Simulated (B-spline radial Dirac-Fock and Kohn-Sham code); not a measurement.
## X-ray scattering factor of No⁺

System: nobelium as No⁺, [Rn] 5f14 6d1 (an excited configuration).

Input file task.json (cfg lists n, l and occupation; rrms is the nuclear radius in fm):

```json
{"items": [{
  "Z": 102,
  "q": 1,
  "cfg": [[1, 0, 2], [2, 0, 2], [2, 1, 6], [3, 0, 2], [3, 1, 6], [3, 2, 10], [4, 0, 2], [4, 1, 6], [4, 2, 10], [4, 3, 14], [5, 0, 2], [5, 1, 6], [5, 2, 10], [5, 3, 14], [6, 0, 2], [6, 1, 6], [6, 2, 1]],
  "A": 259,
  "rrms": 5.8989,
  "do": ["scatter"],
  "s": [0.0, 0.05, 0.1, 0.15, 0.2, 0.25, 0.3, 0.35, 0.4, 0.45, 0.5, 0.6, 0.7, 0.8, 0.9, 1.0, 1.1, 1.2, 1.4, 1.6, 1.8, 2.0, 2.5, 3.0, 3.5, 4.0, 5.0, 6.0],
  "pz": [0, 0.1, 0.15, 0.21, 0.31, 0.46, 0.67, 0.98, 1.4, 2.1, 3.1, 4.5, 6.5, 9.5, 14.0, 20.0, 30.0, 44.0, 64.0, 93.0, 140.0],
  "hv_scatter": [5000, 8047.8, 17479.3, 20000, 100000, 200000, 500000, 1000000]
}]}
```

Launch: `python xray_run.py task.json out`

These are calculated numbers from a radial atomic solver; the model is Dirac-Fock orbitals of the configuration average with a finite nucleus. f₀ is the Fourier transform of the spherical electron density, S the Waller-Hartree incoherent function, and s = sin θ/λ.

| s (Å⁻¹) | f₀ | S |
| --- | --- | --- |
| 0 | 101.000 | 0.000 |
| 0.05 | 99.858 | 1.373 |
| 0.1 | 96.840 | 4.433 |
| 0.15 | 92.665 | 7.899 |
| 0.2 | 87.884 | 11.222 |
| 0.25 | 82.899 | 14.235 |
| 0.3 | 78.010 | 17.003 |
| 0.35 | 73.400 | 19.624 |
| 0.4 | 69.159 | 22.137 |
| 0.45 | 65.306 | 24.541 |
| 0.5 | 61.825 | 26.836 |
| 0.6 | 55.830 | 31.135 |
| 0.7 | 50.877 | 35.103 |
| 0.8 | 46.720 | 38.757 |
| 0.9 | 43.181 | 42.117 |
| 1 | 40.121 | 45.234 |
| 1.1 | 37.431 | 48.149 |
| 1.2 | 35.021 | 50.864 |
| 1.4 | 30.789 | 55.622 |
| 1.6 | 27.106 | 59.469 |
| 1.8 | 23.883 | 62.613 |
| 2 | 21.135 | 65.319 |
| 2.5 | 16.344 | 71.125 |
| 3 | 13.743 | 76.050 |
| 3.5 | 12.051 | 80.067 |
| 4 | 10.561 | 83.182 |
| 5 | 7.892 | 87.509 |
| 6 | 6.107 | 90.452 |

f₀ starts at the number of electrons, 101, and has fallen to half at s ≈ 0.71 Å⁻¹. The sum of ⟨r²⟩ over the electrons is 64.40 bohr².
